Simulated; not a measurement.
`OB[Si](F)(F)Cl` + `CC` → `CC[Si](F)(F)Cl` + `BO`  (formal exchange of groups at the Si–B bond)

Calculated with an electronic-structure code (gas phase, PBE0-D4/def2-TZVP geometries, no zero-point term in ΔE). CCSD(T)/CBS adds triple-zeta CCSD(T) − MP2 to the extrapolated MP2 energy (def2 sets, frozen cores). This one scheme is used for every species. DFT in def2-TZVPP. Each species was taken in one conformer, which may not be the lowest.

| level | ΔE (kJ/mol) |
| --- | --- |
| B97M-V | -25.5 |
| r2SCANh-D4 | -29.4 |
| SCS-MP2/def2-QZVPP | -33.5 |
| CCSD/CBS(def2) | -30.8 |

**Question.** What does CCSD(T)/CBS give? (An estimate is asked.)

**Answer.** The calculation gave: -30.9 kJ/mol. The listed levels differ from it by 5.4, 1.5, -2.6, 0.1 kJ/mol.

Largest T1 diagnostic among the species: 0.014.

The D4 term adds −4.3 kJ/mol with B3LYP and −2.4 kJ/mol with PBE0; it sums over pairs of atoms, weighted by their polarisabilities, and B3LYP, whose exchange is more repulsive, gets the larger term. At CCSD(T), def2-SVP lies +6.0 kJ/mol from the extrapolated value and def2-TZVPP +0.3 kJ/mol. From PBE to PBE0 (25 % exact exchange), in def2-TZVPP and without D4, ΔE moves by −5.7 kJ/mol.

B3LYP here is the variant with VWN-RPA as its local correlation; programs differ in this.

CCSD(T)/CBS has its own doubt, a few kJ/mol and more with outer-core shells, so smaller differences from it don't rank the levels.

Wall times of runs on species here (5 to 11 atoms): PBE0-D4/def2-TZVPP single point (4 runs), 0.65 to 4.3 s each on 2 to 4 threads; CCSD(T)/def2-QZVPP single point (2 runs), 37 s to 4.8 min each on 2 threads. The processor was Arm Neoverse V1 (where recorded). Some hosts were shared, so the times are rough. The program was a development build.
